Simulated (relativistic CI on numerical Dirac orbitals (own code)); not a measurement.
**Electric-dipole transitions in Rf XCIII**

These numbers are calculated, not measured: Dirac-Coulomb-Breit CI, orbitals from a KLI potential per configuration, QED by a radiative potential, unscaled Slater integrals (own radial code, finite nucleus).

CI space (outside the closed core [Ne]): 3s2, 3s 3p, 3p2, 3s 3d, 3d2, 3p 3d, 3p 4s, 3s 4s, 3d 4s, 3s 4p, 3s 4d, 3s 4f, 3s 5s, 3s 5p, 4s2, 3s 5d. Levels of other configurations are missing.

| λ vac (Å) | Lower | Upper | A (s⁻¹) | E lower (eV) | E upper (eV) |
| --- | --- | --- | --- | --- | --- |
| 1.3257 | 3s 3p 3P°_2 [5] | 3s 5d 3D_3 [66] | 2.81e+14 | 2271.3 | 11624.0 |
| 1.4680 | 3s 3p 3P°_1 [3] | 3s 4d 3D_2 [45] | 3.24e+14 | 275.4 | 8721.4 |
| 1.8732 | 3s 3p 3P°_2 [5] | 3s 4d 3D_3 [46] | 5.27e+14 | 2271.3 | 8890.2 |
| 1.8889 | 3s 3p 1P°_1 [6] | 3s 4d 1D_2 [47] | 4.71e+14 | 2329.0 | 8892.9 |
| 1.9411 | 3p2 1D_2 [7] | 3s 4f 3F°_3 [49] | 4.07e+14 | 2570.5 | 8957.7 |
| 1.9513 | 3s 3d 3D_1 [9] | 3s 4f 3F°_2 [48] | 9.47e+14 | 2599.6 | 8953.5 |
| 1.9612 | 3s 3d 3D_2 [10] | 3s 4f 3F°_3 [49] | 6.63e+14 | 2635.8 | 8957.7 |
| 2.0552 | 3s 3d 3D_3 [13] | 3s 4f 3F°_4 [50] | 1.08e+15 | 2994.4 | 9027.0 |
| 2.0611 | 3s 3d 1D_2 [14] | 3s 4f 1F°_3 [51] | 1.03e+15 | 3020.6 | 9035.9 |
| 2.3035 | 3s 3p 3P°_2 [5] | 3s 4s 3S_1 [36] | 2.74e+14 | 2271.3 | 7653.6 |
| 5.2527 | 3s 3p 3P°_1 [3] | 3s 3d 3D_2 [10] | 1.01e+14 | 275.4 | 2635.8 |
| 5.2571 | 3p 3d 3F°_2 [11] | 3d2 3F_2 [23] | 4.59e+13 | 2863.6 | 5222.0 |
| 5.2747 | 3s 3p 3P°_0 [2] | 3s 3d 3D_1 [9] | 4.03e+13 | 249.0 | 2599.6 |
| 5.2849 | 3s 3p 3P°_2 [5] | 3p2 3P_2 [17] | 6.05e+13 | 2271.3 | 4617.3 |
| 5.2951 | 3p2 3P_1 [8] | 3p 3d 3P°_1 [21] | 4.95e+13 | 2585.1 | 4926.5 |
| 5.2977 | 3p2 1D_2 [7] | 3p 3d 3D°_2 [19] | 5.09e+13 | 2570.5 | 4910.8 |
| 5.3029 | 3s 3d 3D_3 [13] | 3p 3d 3D°_3 [27] | 3.36e+13 | 2994.4 | 5332.4 |
| 5.3066 | 3p2 3P_0 [4] | 3p 3d 3D°_1 [12] | 6.00e+13 | 587.9 | 2924.3 |
| 5.3075 | 3s 3p 3P°_0 [2] | 3p2 3P_1 [8] | 3.05e+13 | 249.0 | 2585.1 |
| 5.3125 | 3p 3d 3F°_3 [16] | 3d2 1G_4 [31] | 4.22e+13 | 3298.7 | 5632.6 |
| 5.3236 | 3s2 1S_0 [1] | 3s 3p 1P°_1 [6] | 8.12e+13 | 0.0 | 2329.0 |
| 5.3451 | 3s 3p 1P°_1 [6] | 3p2 1S_0 [18] | 1.19e+14 | 2329.0 | 4648.6 |
| 5.3645 | 3s 3d 3D_1 [9] | 3p 3d 3D°_2 [19] | 3.62e+13 | 2599.6 | 4910.8 |
| 5.3961 | 3p 3d 3D°_1 [12] | 3d2 3F_2 [23] | 4.30e+13 | 2924.3 | 5222.0 |
| 5.4042 | 3s 3d 3D_3 [13] | 3p 3d 3F°_4 [25] | 5.73e+13 | 2994.4 | 5288.6 |
| 5.4160 | 3s 3d 3D_2 [10] | 3p 3d 3F°_3 [20] | 9.90e+13 | 2635.8 | 4925.0 |
| 5.4181 | 3s 3p 1P°_1 [6] | 3p2 3P_2 [17] | 5.90e+13 | 2329.0 | 4617.3 |
| 5.4246 | 3s 3d 1D_2 [14] | 3p 3d 1D°_2 [26] | 4.62e+13 | 3020.6 | 5306.2 |
| 13.090 | 3s 4s 3S_1 [36] | 3s 4p 3P°_2 [42] | 1.41e+13 | 7653.6 | 8600.8 |
| 17.146 | 3s 3p 3P°_2 [5] | 3s 3d 3D_3 [13] | 1.69e+12 | 2271.3 | 2994.4 |

Terms are leading LS components. Brackets give the number of a level in order of energy, since labels repeat. The list gives strong lines, with weight on those to low levels, without lines whose two gauges differ by over a factor of 2.5. Levels whose partners in the same complex of configurations lie outside the list can be far off, and so can their lines. Rates are taken at the computed energies, electric ones in the length gauge.

At this charge energies of transitions that change n are usually good to better than 1 %, and those within a shell (Δn = 0) to a few per cent.

LS names give the leading component of a level, which can be under half, so a name can repeat, a term be missing and a line seem to break the LS rules.

Cost: the run behind this took 0.95 s of wall time on one thread (processor not recorded).
